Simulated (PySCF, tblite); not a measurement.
C7H13NSi.
Geometry (GFN2-xTB, Å), atoms numbered from 1 in this order:
```xyz
22
C7H13NSi angstrom
C     -0.402    2.650    0.127
C     -0.647    1.477    0.690
C     -0.077    0.159    0.295
N     -0.944   -0.855    0.852
C     -2.021   -1.434    0.093
C     -0.846   -2.241    0.495
C      0.330    0.070   -1.201
C      1.858    0.241   -1.079
Si     1.791    0.005    0.815
H      0.254    2.767   -0.719
H     -0.856    3.554    0.498
H     -1.303    1.419    1.549
H     -2.135   -1.173   -0.954
H     -2.957   -1.546    0.626
H     -0.148   -2.560   -0.272
H     -0.935   -2.932    1.324
H      0.087   -0.906   -1.619
H     -0.155    0.826   -1.819
H      2.182    1.233   -1.386
H      2.423   -0.479   -1.668
H      2.171   -1.325    1.290
H      2.320    1.070    1.660
```

Method: PBE0/pcSseg-1 in PySCF (dipole) on a GFN2-xTB geometry, gas phase.

Masses are those of the commonest isotopes; rigid-rotor values at the optimised geometry. The values belong to one conformer with, in the numbering `[CH2:1]=[CH:2][C@@:3]1([N:4]2[CH2:5][CH2:6]2)[CH2:7][CH2:8][SiH2:9]1`, C1–C2–C3–N4 -161°, C2–C3–N4–C5 94°, C3–N4–C5–C6 113°, C2–C3–C7–C8 102°, C3–C7–C8–Si9 12°, C7–C8–Si9–C3 -10°.

Task: Give the principal moments of inertia and the rotational constants in MHz.

Result: Ia = 276.40, Ib = 393.84, Ic = 502.60 u·Å²; 505379 MHz·u·Å²/I gives A = 1828, B = 1283, C = 1006 MHz.

Task: What kind of rotor is it?

Result: An asymmetric top; Ray's κ = -0.325.

Task: Is it planar, by Δ = Ic − Ia − Ib?

Result: Not planar: Δ = Ic − Ia − Ib = -167.64 u·Å². For a rigid frame Δ = −2 Σ m c², so Σ m c² = 83.82 u·Å² lies off the ab plane: 21.89 from hydrogen and 61.93 from heavier atoms. The atom farthest from that plane is 1.98 Å away.

Task: Which types of transition are allowed, and where do some lines up to J = 3 fall?

Result: The dipole components are |μa| = 0.06 D, |μb| = 0.83 D, |μc| = 0.98 D. Intensities carry the squares of the components, which stand as 0.00 : 0.71 : 1.00 (a : b : c). Some lines, for components of 0.1 D or more:

```json
{"type": "c", "branch": "Q", "J(Ka,Kc)": "2(1,2) ← 2(0,2)", "MHz": "350", "lower level (cm⁻¹)": "0.226"}
{"type": "c", "branch": "Q", "J(Ka,Kc)": "1(1,1) ← 1(0,1)", "MHz": "545", "lower level (cm⁻¹)": "0.076"}
{"type": "b", "branch": "Q", "J(Ka,Kc)": "2(1,1) ← 2(0,2)", "MHz": "1183", "lower level (cm⁻¹)": "0.226"}
{"type": "c", "branch": "Q", "J(Ka,Kc)": "3(2,2) ← 3(1,2)", "MHz": "1281", "lower level (cm⁻¹)": "0.507"}
{"type": "c", "branch": "Q", "J(Ka,Kc)": "2(2,1) ← 2(1,1)", "MHz": "1636", "lower level (cm⁻¹)": "0.266"}
{"type": "b", "branch": "Q", "J(Ka,Kc)": "2(2,0) ← 2(1,1)", "MHz": "1718", "lower level (cm⁻¹)": "0.266"}
{"type": "b", "branch": "Q", "J(Ka,Kc)": "2(2,1) ← 2(1,2)", "MHz": "2469", "lower level (cm⁻¹)": "0.238"}
{"type": "b", "branch": "R", "J(Ka,Kc)": "1(1,1) ← 0(0,0)", "MHz": "2834", "lower level (cm⁻¹)": "0.000"}
{"type": "c", "branch": "Q", "J(Ka,Kc)": "3(3,1) ← 3(2,1)", "MHz": "3094", "lower level (cm⁻¹)": "0.562"}
{"type": "b", "branch": "R", "J(Ka,Kc)": "3(1,2) ← 2(2,1)", "MHz": "5585", "lower level (cm⁻¹)": "0.320"}
{"type": "c", "branch": "R", "J(Ka,Kc)": "2(1,1) ← 1(0,1)", "MHz": "5678", "lower level (cm⁻¹)": "0.076"}
{"type": "b", "branch": "R", "J(Ka,Kc)": "2(2,1) ← 1(1,0)", "MHz": "6491", "lower level (cm⁻¹)": "0.104"}
{"type": "b", "branch": "R", "J(Ka,Kc)": "3(1,3) ← 2(0,2)", "MHz": "6754", "lower level (cm⁻¹)": "0.226"}
{"type": "c", "branch": "R", "J(Ka,Kc)": "2(2,1) ← 1(1,1)", "MHz": "6768", "lower level (cm⁻¹)": "0.095"}
{"type": "c", "branch": "R", "J(Ka,Kc)": "3(2,2) ← 2(1,2)", "MHz": "9335", "lower level (cm⁻¹)": "0.238"}
{"type": "b", "branch": "R", "J(Ka,Kc)": "3(2,1) ← 2(1,2)", "MHz": "9707", "lower level (cm⁻¹)": "0.238"}
```

Task: Estimate the classical rotational partition function at 25 K, 200 K and 298.15 K.

Result: Point group C1, symmetry number σ = 1; q = (√π/σ)·√((kT/h)³/(ABC)), k/h = 20836.6 MHz/K: 13700 at 25 K, 310000 at 200 K, 565000 at 298.15 K.

Its GFN2-xTB frequencies are all real (lowest 66 cm⁻¹). Constants of a rigid frame at the computed geometry: no zero-point averaging, no centrifugal distortion. Quadrupole hyperfine structure (14N) is left out.

The run took 1.7 min (with the writing of density and orbital grids) on one thread of an Arm Neoverse N1, shared host, and the process peaked at 1.1 GiB of memory. This is the PBE0/pcSseg-1 job that gave the dipole, with the shieldings it also computed.
